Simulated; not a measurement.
**Nudged elastic band run: CH₃BrN₂**

The input (input.yaml):

```yaml
crystal:
  periodic: [false, false, false]
  atoms:
    - { symbol: "N", position_ang: [-1.095648, 0.930532, -0.441845] }
    - { symbol: C, position_ang: [-0.386034, -0.091351, -0.26788] }
    - { symbol: "N", position_ang: [0.839905, -0.24862, 0.304322] }
    - { symbol: Br, position_ang: [-1.038389, -1.77307, -0.937397] }
    - { symbol: H, position_ang: [-0.660996, 1.770846, -0.053779] }
    - { symbol: H, position_ang: [1.224826, 0.520597, 0.837425] }
    - { symbol: H, position_ang: [1.177536, -1.176934, 0.513455] }
basis:
  gaussian: { orbitals: def2-SVP }
hamiltonian:
  xc: pbe0
  dispersion: d4
neb:
  order_check: false
  images: 3
  f_tol: 0.05
  max_iterations: 60
  initial_path: idpp
  climbing: true
  final_atoms:
    - { symbol: "N", position_ang: [-1.07774186, 0.93648832, -0.47235201] }
    - { symbol: C, position_ang: [-0.39991767, -0.09626422, -0.24378307] }
    - { symbol: "N", position_ang: [0.73534508, -0.2842376, 0.48486298] }
    - { symbol: Br, position_ang: [-1.02001206, -1.76686008, -0.96784553] }
    - { symbol: H, position_ang: [-0.66766183, 1.76877771, -0.04234164] }
    - { symbol: H, position_ang: [1.23772101, -1.156808, 0.40915625] }
    - { symbol: H, position_ang: [1.25346733, 0.53090387, 0.78660402] }
```

Run as:

```bash
$ dft run input.yaml --threads 1 --pin off --max-ram 2048MiB --backend cpu --events-out ev --progress --plain --runs-dir out
```

Output, in part (warnings, iteration lines, the closing report on the highest movable image, with atoms numbered from 0):

```
NEB end point (image 0): max|allowed force component| = 8.991e-3 eV/Å (the criterion of neb.relax_end_points is 1.000e-2)
NEB end point (image 4): max|allowed force component| = 5.287e-3 eV/Å (the criterion of neb.relax_end_points is 1.000e-2)
NEB iter   1: max|band force component| = 1.290e0 eV/Å  barrier→ = 0.7035 eV  barrier← = 0.7035 eV  Δτ_max = 0.1298 Å  (132 SCF iters)
NEB iter   2: max|band force component| = 4.473e-1 eV/Å  barrier→ = 0.6037 eV  barrier← = 0.6037 eV  CI = image 2  Δτ_max = 0.0407 Å  (92 SCF iters)
NEB iter   3: max|band force component| = 2.128e-1 eV/Å  barrier→ = 0.5913 eV  barrier← = 0.5913 eV  CI = image 2  Δτ_max = 0.0307 Å  (93 SCF iters)
NEB iter   4: max|band force component| = 1.260e-1 eV/Å  barrier→ = 0.5873 eV  barrier← = 0.5873 eV  CI = image 2  Δτ_max = 0.0406 Å  (94 SCF iters)
NEB iter   5: max|band force component| = 2.605e-1 eV/Å  barrier→ = 0.5774 eV  barrier← = 0.5774 eV  CI = image 2  Δτ_max = 0.0202 Å  (86 SCF iters)
NEB iter   6: max|band force component| = 3.678e-1 eV/Å  barrier→ = 0.5678 eV  barrier← = 0.5678 eV  CI = image 2  Δτ_max = 0.0202 Å  (78 SCF iters)
NEB iter   7: max|band force component| = 4.431e-1 eV/Å  barrier→ = 0.5528 eV  barrier← = 0.5528 eV  CI = image 2  Δτ_max = 0.0411 Å  (87 SCF iters)
NEB iter   8: max|band force component| = 5.574e-1 eV/Å  barrier→ = 0.5134 eV  barrier← = 0.5134 eV  CI = image 2  Δτ_max = 0.0808 Å  (94 SCF iters)
NEB iter   9: max|band force component| = 6.619e-1 eV/Å  barrier→ = 0.4143 eV  barrier← = 0.4143 eV  CI = image 2  Δτ_max = 0.1666 Å  (89 SCF iters)
NEB iter  10: max|band force component| = 6.937e-1 eV/Å  barrier→ = 0.3405 eV  barrier← = 0.3406 eV  CI = image 2  Δτ_max = 0.0614 Å  (85 SCF iters)
NEB iter  11: max|band force component| = 5.384e-1 eV/Å  barrier→ = 0.3154 eV  barrier← = 0.3154 eV  CI = image 2  Δτ_max = 0.0339 Å  (93 SCF iters)
NEB iter  12: max|band force component| = 1.262e-1 eV/Å  barrier→ = 0.3134 eV  barrier← = 0.3134 eV  CI = image 2  Δτ_max = 0.0170 Å  (96 SCF iters)
NEB iter  13: max|band force component| = 6.927e-2 eV/Å  barrier→ = 0.3131 eV  barrier← = 0.3131 eV  CI = image 2  Δτ_max = 0.0067 Å  (94 SCF iters)
NEB iter  14: max|band force component| = 1.257e-2 eV/Å  barrier→ = 0.3130 eV  barrier← = 0.3130 eV  CI = image 2  Δτ_max = 0.0000 Å  (158 SCF iters)
Total energy: -74087.46212006 eV, -2722.6640146269 hartree
Atom 0 at    -1.378198     0.688694    -0.130502 Å, force    -0.006449     0.002608    -0.001318 eV/Å
Atom 1 at    -0.351998    -0.011997    -0.269078 Å, force     0.008981     0.006075    -0.003922 eV/Å
Atom 2 at     0.793466    -0.023151     0.543339 Å, force    -0.003059    -0.008765    -0.003697 eV/Å
Atom 3 at    -0.312258    -1.232652    -1.776722 Å, force     0.000041    -0.000561     0.004287 eV/Å
Atom 4 at    -1.256431     1.280237     0.698670 Å, force     0.001422    -0.003437     0.002291 eV/Å
Atom 5 at     1.617417     0.195065    -0.018198 Å, force    -0.002154     0.000026     0.000806 eV/Å
Atom 6 at     0.949201    -0.964197     0.906792 Å, force     0.001217     0.004054     0.001553 eV/Å
Dipole moment:     0.503718    -0.022707     0.335717 e Å
```

The forces met the threshold. Another band between the same ends (7 images) ends at a top of the same energy, where a vibrational analysis finds 1 clearly imaginary mode. So few images can step over the top or miss a turn of the path.

Final band (atoms are numbered from 1 in the order of the input):

```tsv
image	path coordinate (Å)	energy (eV)	dihedral N1–C2–N3–H7 (°)
0	0.00	0.00	168
1	0.90	0.17	164
2	1.81	0.31	122
3	2.71	0.17	66
4	3.61	0.00	-12
```

Run time: 2.9 min on 1 thread of Intel(R) Xeon(R) Processor @ 2.70GHz, on a shared host, peak memory 0.2 GiB.
